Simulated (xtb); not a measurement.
xtb input (GFN2-xTB):

```bash
xtb mol.xyz --gfn 2 --sp --chrg 1 --uhf 0
```
mol.xyz:
```
5

F      2.27473807    -0.27201736    -0.01841880
B      1.06402718    -0.12723833    -0.00861554
B     -0.68855888     0.08233914     0.00557533
F     -1.10369992     1.29599113     0.10199446
F     -1.37963165    -0.99902978    -0.08188666
```

Output:

```
           -------------------------------------------------
          |                Calculation Setup                |
           -------------------------------------------------

           -------------------------------------------------
          |                 G F N 2 - x T B                 |
           -------------------------------------------------

        Reference                      10.1021/acs.jctc.8b01176
      * Hamiltonian:
        H0-scaling (s, p, d)           1.850000    2.230000    2.230000
        zeta-weighting                 0.500000
      * Dispersion:
        s8                             2.700000
        a1                             0.520000
        a2                             5.000000
        s9                             5.000000
      * Repulsion:
        kExp                           1.500000    1.000000
        rExp                           1.000000
      * Coulomb:
        alpha                          2.000000
        third order                    shell-resolved
        anisotropic                    true
        a3                             3.000000
        a5                             4.000000
        cn-shift                       1.200000
        cn-exp                         4.000000
        max-rad                        5.000000

          ...................................................
          :                      SETUP                      :
          :.................................................:
          :  # basis functions                  20          :
          :  # atomic orbitals                  20          :
          :  # shells                           10          :
          :  # electrons                        26          :
          :  max. iterations                   250          :
          :  Hamiltonian                  GFN2-xTB          :
          :  restarted?                      false          :
          :  GBSA solvation                  false          :
          :  PC potential                    false          :
          :  electronic temp.          300.0000000     K    :
          :  accuracy                    1.0000000          :
          :  -> integral cutoff          0.2500000E+02      :
          :  -> integral neglect         0.1000000E-07      :
          :  -> SCF convergence          0.1000000E-05 Eh   :
          :  -> wf. convergence          0.1000000E-03 e    :
          :  Broyden damping             0.4000000          :
          :  net charge                          1          :
          :  unpaired electrons                  0          :
          ...................................................

 iter      E             dE          RMSdq      gap      omega  full diag
   1    -16.2583438 -0.162583E+02  0.151E+01    3.17       0.0  T
   2    -16.2838884 -0.255446E-01  0.847E+00    2.84       1.0  T
   3    -16.2409215  0.429669E-01  0.349E+00    2.21       1.0  T
   4    -16.3001460 -0.592245E-01  0.831E-01    2.82       1.0  T
   5    -16.3012000 -0.105395E-02  0.492E-01    2.88       1.0  T
   6    -16.3017228 -0.522846E-03  0.238E-01    2.91       1.0  T
   7    -16.3017544 -0.315647E-04  0.500E-02    2.89       1.0  T
   8    -16.3017654 -0.109916E-04  0.193E-02    2.89       2.3  T
   9    -16.3017676 -0.216086E-05  0.338E-03    2.89      13.2  T
  10    -16.3017676 -0.376036E-07  0.111E-03    2.89      40.2  T
  11    -16.3017676 -0.617529E-08  0.190E-04    2.89     235.9  T
  12    -16.3017676 -0.175866E-09  0.303E-05    2.89    1477.0  T

   *** convergence criteria satisfied after 12 iterations ***

         #    Occupation            Energy/Eh            Energy/eV
      -------------------------------------------------------------
         1        2.0000           -1.1977629             -32.5928
       ...           ...                  ...                  ...
         7        2.0000           -0.8546121             -23.2552
         8        2.0000           -0.8230301             -22.3958
         9        2.0000           -0.8159958             -22.2044
        10        2.0000           -0.8074758             -21.9725
        11        2.0000           -0.7695642             -20.9409
        12        2.0000           -0.7663352             -20.8530
        13        2.0000           -0.7439539             -20.2440 (HOMO)
        14                         -0.6377368             -17.3537 (LUMO)
        15                         -0.6192730             -16.8513
        16                         -0.4716784             -12.8350
        17                         -0.2289875              -6.2311
        18                          0.0898423               2.4447
       ...                                ...                  ...
        20                          0.5076868              13.8149
      -------------------------------------------------------------
                  HL-Gap            0.1062171 Eh            2.8903 eV
             Fermi-level           -0.6908454 Eh          -18.7989 eV

 SCC (total)                   0 d,  0 h,  0 min,  0.005 sec
 SCC setup                      ...        0 min,  0.000 sec (  3.891%)
 Dispersion                     ...        0 min,  0.000 sec (  1.030%)
 classical contributions        ...        0 min,  0.000 sec (  0.680%)
 integral evaluation            ...        0 min,  0.001 sec ( 12.749%)
 iterations                     ...        0 min,  0.003 sec ( 55.791%)
 molecular gradient             ...        0 min,  0.001 sec ( 20.964%)
 printout                       ...        0 min,  0.000 sec (  4.561%)

         :::::::::::::::::::::::::::::::::::::::::::::::::::::
         ::                     SUMMARY                     ::
         :::::::::::::::::::::::::::::::::::::::::::::::::::::
         :: total energy             -16.219648992985 Eh    ::
         :: gradient norm              0.039905170686 Eh/a0 ::
         :: HOMO-LUMO gap              2.890314341780 eV    ::
         ::.................................................::
         :: SCC energy               -16.301767428551 Eh    ::
         :: -> isotropic ES            0.212191976041 Eh    ::
         :: -> anisotropic ES          0.000223735303 Eh    ::
         :: -> anisotropic XC         -0.008745471094 Eh    ::
         :: -> dispersion             -0.001357205970 Eh    ::
         :: repulsion energy           0.082118435567 Eh    ::
         :: add. restraining           0.000000000000 Eh    ::
         :: total charge               1.000000000000 e     ::
         :::::::::::::::::::::::::::::::::::::::::::::::::::::

           -------------------------------------------------
          |                Property Printout                |
           -------------------------------------------------

    * Orbital Energies and Occupations

         #    Occupation            Energy/Eh            Energy/eV
      -------------------------------------------------------------
         1        2.0000           -1.1977629             -32.5928
         2        2.0000           -1.0921880             -29.7199
         3        2.0000           -1.0921012             -29.7176
         4        2.0000           -0.9172739             -24.9603
         5        2.0000           -0.9088302             -24.7305
         6        2.0000           -0.9085497             -24.7229
         7        2.0000           -0.8546121             -23.2552
         8        2.0000           -0.8230301             -22.3958
         9        2.0000           -0.8159958             -22.2044
        10        2.0000           -0.8074758             -21.9725
        11        2.0000           -0.7695642             -20.9409
        12        2.0000           -0.7663352             -20.8530
Note: The following floating-point exceptions are signalling: IEEE_DENORMAL
normal termination of xtb
        13        2.0000           -0.7439539             -20.2440 (HOMO)
        14                         -0.6377368             -17.3537 (LUMO)
        15                         -0.6192730             -16.8513
        16                         -0.4716784             -12.8350
        17                         -0.2289875              -6.2311
        18                          0.0898423               2.4447
        19                          0.4020322              10.9399
        20                          0.5076868              13.8149
      -------------------------------------------------------------
                  HL-Gap            0.1062171 Eh            2.8903 eV
             Fermi-level           -0.6908454 Eh          -18.7989 eV

     #   Z          covCN         q      C6AA      α(0)
     1   9 F        0.722     0.142     8.244     3.391
     2   5 B        1.636     0.512    30.830    11.701
     3   5 B        2.358     0.512    20.038     8.486
     4   9 F        0.722    -0.083    10.107     3.754
     5   9 F        0.722    -0.083    10.107     3.754

 Mol. C6AA /au·bohr⁶  :        352.944978
 Mol. C8AA /au·bohr⁸  :       9828.582470
 Mol. α(0) /au        :         31.086436

Wiberg/Mayer (AO) data.
largest (>0.10) Wiberg bond orders for each atom

 ---------------------------------------------------------------------------
     #   Z sym  total        # sym  WBO       # sym  WBO       # sym  WBO
 ---------------------------------------------------------------------------
     1   9 F    1.829 --     2 B    1.805
     2   5 B    2.792 --     1 F    1.805     3 B    0.866
     3   5 B    3.379 --     4 F    1.254     5 F    1.254     2 B    0.866
     4   9 F    1.424 --     3 B    1.254
     5   9 F    1.424 --     3 B    1.254
 ---------------------------------------------------------------------------

Topologies differ in total number of bonds
Writing topology from bond orders to xtbtopo.mol

molecular dipole:
                 x           y           z       tot (Debye)
 q only:        1.368      -0.164      -0.011
   full:        1.735      -0.207      -0.014       4.442
molecular quadrupole (traceless):
                xx          xy          yy          xz          yz          zz
 q only:        5.002      -0.976      -3.036      -0.068      -0.088      -1.966
  q+dip:        6.982      -1.444      -4.902      -0.102      -0.229      -2.079
   full:        4.418      -1.075      -4.421      -0.080      -0.358       0.003

           -------------------------------------------------
          | TOTAL ENERGY              -16.219648992985 Eh   |
          | GRADIENT NORM               0.039905170686 Eh/α |
          | HOMO-LUMO GAP               2.890314341780 eV   |
           -------------------------------------------------

------------------------------------------------------------------------
------------------------------------------------------------------------
 total:
 SCF:
```
